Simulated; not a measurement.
Values are calculated unless marked as measured or tabulated.
Ni III, configuration [Ne] 3s2 3p5 3d8 4p1 (not the ground configuration). Level of theory: Dirac Kohn-Sham, PBEsol, spin-unpolarised, spherical densities, finite nucleus; open shells are shared between the two j in proportion to 2j + 1; Fermi nuclear charge, rms radius 3.7757 fm (a radial shooting solver on a logarithmic mesh with Libxc functionals).

Unscreened Slater integrals over Kohn-Sham orbitals (eV). Large and small components are both included.

| integral | value |
|---|---|
| F0(4p3/2,4p3/2) | 9.2301 |
| F2(4p3/2,4p3/2) | 4.8985 |
| F0(4p3/2,4p1/2) | 9.2735 |
| G2(4p3/2,4p1/2) | 4.9186 |
| F0(4p3/2,3d5/2) | 11.847 |
| F2(4p3/2,3d5/2) | 2.6592 |
| G1(4p3/2,3d5/2) | 1.0747 |
| G3(4p3/2,3d5/2) | 0.92439 |
| F0(4p3/2,3d3/2) | 11.853 |
| F2(4p3/2,3d3/2) | 2.6468 |
| G1(4p3/2,3d3/2) | 1.0633 |
| G3(4p3/2,3d3/2) | 0.91633 |
| F0(4p1/2,4p1/2) | 9.3176 |
| F0(4p1/2,3d5/2) | 11.950 |
| G3(4p1/2,3d5/2) | 0.94940 |
| F0(4p1/2,3d3/2) | 11.956 |
| G1(4p1/2,3d3/2) | 1.0987 |
| F0(3d5/2,3d5/2) | 27.934 |
| F2(3d5/2,3d5/2) | 12.963 |
| F4(3d5/2,3d5/2) | 8.0725 |
| F0(3d5/2,3d3/2) | 28.002 |
| F2(3d5/2,3d3/2) | 12.994 |
| G2(3d5/2,3d3/2) | 12.981 |
| G4(3d5/2,3d3/2) | 8.0839 |
| F0(3d3/2,3d3/2) | 28.070 |
| F2(3d3/2,3d3/2) | 13.025 |

Cost: the calculation behind this needed 0.09 s of wall time on one thread (processor not recorded).
